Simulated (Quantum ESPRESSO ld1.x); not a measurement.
Input file for ld1.x (Quantum ESPRESSO 7.5):

```
 &input
    atom='Cm',
    iswitch=1,
    rel=1,
    lsd=1,
    dft='PZ',
    config='[Rn] 5f7 6d1 7s2',
    verbosity='high',
    prefix='ld1',
    max_out_wfc=37,
    file_charge='ld1.rho',
 /
```

Command: `OMP_NUM_THREADS=1 ld1.x < ld1.in > ld1.out`

It prints:

```
     Program LD1 v.7.5 starts

     --------------------------- All-electron run ----------------------------

     scalar relativistic calculation

     atomic number is 96.00
     dft =PZ   lsd =1 sic =0 latt =0  beta=0.20 tr2=1.0E-14
     Exchange-correlation= PZ
                           (   1   1   0   0   0   0   0)
     mesh =2147 r(mesh) =  99.84828 a.u. xmin = -8.00 dx = 0.00800
     1 Ry =  13.60569312 eV, c = 137.03599908

     n l     nl                  e(Ry)          e(Ha)          e(eV)
     1 0     1S 1( 1.00)   -9473.283280978   -4736.641640489-128890.5851882
     2 0     2S 1( 1.00)   -1800.915566267    -900.457783134 -24502.7045351
     2 1     2P 1( 3.00)   -1471.402862916    -735.701431458 -20019.4558131
     3 0     3S 1( 1.00)    -461.073879645    -230.536939823  -6273.2297135
     3 1     3P 1( 3.00)    -370.631611653    -185.315805827  -5042.6999698
     4 0     4S 1( 1.00)    -120.520314222     -60.260157111  -1639.7624104
     4 1     4P 1( 3.00)     -91.052097958     -45.526048979  -1238.8269030
     3 2     3D 1( 5.00)    -297.645690844    -148.822845422  -4049.6759290
     5 0     5S 1( 1.00)     -27.562937312     -13.781468656   -375.0128666
     5 1     5P 1( 3.00)     -18.248439246      -9.124219623   -248.2826644
     4 2     4D 1( 5.00)     -63.324945066     -31.662472533   -861.5797696
     6 0     6S 1( 1.00)      -4.224406263      -2.112203131    -57.4759752
     5 2     5D 1( 5.00)      -8.978505563      -4.489252781   -122.1587914
     4 3     4F 1( 7.00)     -34.568967412     -17.284483706   -470.3347622
     6 1     6P 1( 3.00)      -1.986692508      -0.993346254    -27.0303286
     5 3     5F 1( 7.00)      -0.598462224      -0.299231112     -8.1424934
     6 2     6D 1( 1.00)      -0.189083689      -0.094541844     -2.5726146
     7 0     7S 1( 1.00)      -0.363829237      -0.181914619     -4.9501490
     1 0     1S 2( 1.00)   -9473.283392212   -4736.641696106-128890.5867016
     2 0     2S 2( 1.00)   -1800.911198902    -900.455599451 -24502.6451140
     2 1     2P 2( 3.00)   -1471.398815072    -735.699407536 -20019.4007394
     3 0     3S 2( 1.00)    -461.015182323    -230.507591162  -6272.4310957
     3 1     3P 2( 3.00)    -370.570505492    -185.285252746  -5041.8685782
     4 0     4S 2( 1.00)    -120.476263556     -60.238131778  -1639.1630706
     4 1     4P 2( 3.00)     -91.011271566     -45.505635783  -1238.2714317
     3 2     3D 2( 5.00)    -297.595810548    -148.797905274  -4048.9972730
     5 0     5S 2( 1.00)     -27.372047045     -13.686023522   -372.4156722
     5 1     5P 2( 3.00)     -18.010543270      -9.005271635   -245.0459247
     4 2     4D 2( 5.00)     -63.280045255     -31.640022628   -860.9688766
     6 0     6S 2( 1.00)      -3.960144394      -1.980072197    -53.8805093
     5 2     5D 2( 5.00)      -8.701135633      -4.350567817   -118.3849812
     4 3     4F 2( 7.00)     -34.506621334     -17.253310667   -469.4865006
     6 1     6P 2( 3.00)      -1.782942334      -0.891471167    -24.2581662
     5 3     5F 2( 0.00)      -0.326064685      -0.163032342     -4.4363360
     6 2     6D 2( 0.00)      -0.108096276      -0.054048138     -1.4707248
     7 0     7S 2( 1.00)      -0.312958889      -0.156479444     -4.2580226

     final scf error:  2.9E-15 reached in  29 iterations

     Etot =  -62421.277470 Ry,  -31210.638735 Ha, -849284.745596 eV
     Total magnetization:    8.00 Bohr mag.

     Ekin =   74968.775159 Ry,   37484.387579 Ha, 1020002.148616 eV
     Encl = -159466.915990 Ry,  -79733.457995 Ha,-2169657.922233 eV
     Eh   =   23067.255379 Ry,   11533.627689 Ha,  313845.997872 eV
     Exc  =    -990.392017 Ry,    -495.196008 Ha,  -13474.969851 eV

     normalization and overlap integrals

     s(1S/1S) =  1.000000  <r> =   0.0128  <r2> =    0.0002  r(max) =   0.0075
     s(1S/2S) = -0.060417
     s(1S/3S) = -0.026311
     s(1S/4S) = -0.013455
     s(1S/5S) = -0.006901
     s(1S/6S) = -0.003124
     s(1S/7S) = -0.000991
     s(2S/2S) =  1.000000  <r> =   0.0537  <r2> =    0.0034  r(max) =   0.0450
     s(2S/3S) = -0.017488
     s(2S/4S) = -0.008495
     s(2S/5S) = -0.004303
     s(2S/6S) = -0.001942
     s(2S/7S) = -0.000616
     s(2P/2P) =  1.000000  <r> =   0.0507  <r2> =    0.0032  r(max) =   0.0390
     s(2P/3P) = -0.012977
     s(2P/4P) = -0.006021
     s(2P/5P) = -0.002926
     s(2P/6P) = -0.001166
     s(3S/3S) =  1.000000  <r> =   0.1386  <r2> =    0.0220  r(max) =   0.1284
     s(3S/4S) = -0.006343
     s(3S/5S) = -0.003081
     s(3S/6S) = -0.001378
     s(3S/7S) = -0.000436
     s(3P/3P) =  1.000000  <r> =   0.1439  <r2> =    0.0241  r(max) =   0.1326
     s(3P/4P) = -0.005151
     s(3P/5P) = -0.002401
     s(3P/6P) = -0.000949
     s(4S/4S) =  1.000000  <r> =   0.2988  <r2> =    0.1007  r(max) =   0.2858
     s(4S/5S) = -0.002278
     s(4S/6S) = -0.000991
     s(4S/7S) = -0.000312
     s(4P/4P) =  1.000000  <r> =   0.3240  <r2> =    0.1191  r(max) =   0.3072
     s(4P/5P) = -0.001819
     s(4P/6P) = -0.000701
     s(3D/3D) =  1.000000  <r> =   0.1312  <r2> =    0.0201  r(max) =   0.1086
     s(3D/4D) = -0.003787
     s(3D/5D) = -0.001572
     s(3D/6D) = -0.000372
     s(5S/5S) =  1.000000  <r> =   0.6130  <r2> =    0.4200  r(max) =   0.5825
     s(5S/6S) = -0.000672
     s(5S/7S) = -0.000209
     s(5P/5P) =  1.000000  <r> =   0.6930  <r2> =    0.5389  r(max) =   0.6516
     s(5P/6P) = -0.000467
     s(4D/4D) =  1.000000  <r> =   0.3353  <r2> =    0.1293  r(max) =   0.3096
     s(4D/5D) = -0.001336
     s(4D/6D) = -0.000310
     s(6S/6S) =  1.000000  <r> =   1.3387  <r2> =    2.0020  r(max) =   1.2259
     s(6S/7S) = -0.000118
     s(5D/5D) =  1.000000  <r> =   0.8055  <r2> =    0.7365  r(max) =   0.7347
     s(5D/6D) = -0.000200
     s(4F/4F) =  1.000000  <r> =   0.3276  <r2> =    0.1251  r(max) =   0.2660
     s(4F/5F) = -0.000690
     s(6P/6P) =  1.000000  <r> =   1.6729  <r2> =    3.1548  r(max) =   1.4735
     s(5F/5F) =  1.000000  <r> =   1.2191  <r2> =    1.8279  r(max) =   0.9191
     s(6D/6D) =  1.000000  <r> =   3.0442  <r2> =   11.2103  r(max) =   2.2159
     s(7S/7S) =  1.000000  <r> =   3.7292  <r2> =   15.7473  r(max) =   3.1761
     s(1S/1S) =  1.000000  <r> =   0.0128  <r2> =    0.0002  r(max) =   0.0075
     s(1S/2S) = -0.060418
     s(1S/3S) = -0.026312
     s(1S/4S) = -0.013453
     s(1S/5S) = -0.006924
     s(1S/6S) = -0.003086
     s(1S/7S) = -0.000924
     s(2S/2S) =  1.000000  <r> =   0.0537  <r2> =    0.0034  r(max) =   0.0450
     s(2S/3S) = -0.017489
     s(2S/4S) = -0.008494
     s(2S/5S) = -0.004318
     s(2S/6S) = -0.001918
     s(2S/7S) = -0.000574
     s(2P/2P) =  1.000000  <r> =   0.0507  <r2> =    0.0032  r(max) =   0.0390
     s(2P/3P) = -0.012978
     s(2P/4P) = -0.006021
     s(2P/5P) = -0.002938
     s(2P/6P) = -0.001134
     s(3S/3S) =  1.000000  <r> =   0.1386  <r2> =    0.0220  r(max) =   0.1284
     s(3S/4S) = -0.006342
     s(3S/5S) = -0.003092
     s(3S/6S) = -0.001361
     s(3S/7S) = -0.000407
     s(3P/3P) =  1.000000  <r> =   0.1439  <r2> =    0.0241  r(max) =   0.1326
     s(3P/4P) = -0.005151
     s(3P/5P) = -0.002411
     s(3P/6P) = -0.000923
     s(4S/4S) =  1.000000  <r> =   0.2988  <r2> =    0.1007  r(max) =   0.2858
     s(4S/5S) = -0.002285
     s(4S/6S) = -0.000978
     s(4S/7S) = -0.000291
     s(4P/4P) =  1.000000  <r> =   0.3240  <r2> =    0.1191  r(max) =   0.3072
     s(4P/5P) = -0.001826
     s(4P/6P) = -0.000681
     s(3D/3D) =  1.000000  <r> =   0.1312  <r2> =    0.0201  r(max) =   0.1086
     s(3D/4D) = -0.003787
     s(3D/5D) = -0.001580
     s(3D/6D) = -0.000319
     s(5S/5S) =  1.000000  <r> =   0.6116  <r2> =    0.4182  r(max) =   0.5825
     s(5S/6S) = -0.000666
     s(5S/7S) = -0.000196
     s(5P/5P) =  1.000000  <r> =   0.6912  <r2> =    0.5362  r(max) =   0.6516
     s(5P/6P) = -0.000456
     s(4D/4D) =  1.000000  <r> =   0.3352  <r2> =    0.1292  r(max) =   0.3096
     s(4D/5D) = -0.001342
     s(4D/6D) = -0.000265
     s(6S/6S) =  1.000000  <r> =   1.3501  <r2> =    2.0383  r(max) =   1.2357
     s(6S/7S) = -0.000108
     s(5D/5D) =  1.000000  <r> =   0.8035  <r2> =    0.7333  r(max) =   0.7288
     s(5D/6D) = -0.000173
     s(4F/4F) =  1.000000  <r> =   0.3275  <r2> =    0.1250  r(max) =   0.2660
     s(4F/5F) = -0.000677
     s(6P/6P) =  1.000000  <r> =   1.7050  <r2> =    3.2845  r(max) =   1.4973
     s(5F/5F) =  1.000000  <r> =   1.2698  <r2> =    2.0409  r(max) =   0.9191
     s(6D/6D) =  1.000000  <r> =   3.4932  <r2> =   15.1565  r(max) =   2.3623
     s(7S/7S) =  1.000000  <r> =   3.9188  <r2> =   17.4402  r(max) =   3.3057

     ------------------------ End of All-electron run ------------------------
```

Run on one thread of a shared host, so times are rough (Intel(R) Xeon(R) Processor @ 2.60GHz): 0.96 s of CPU time, 2.3 s wall, 29 iterations on 2147 mesh points.
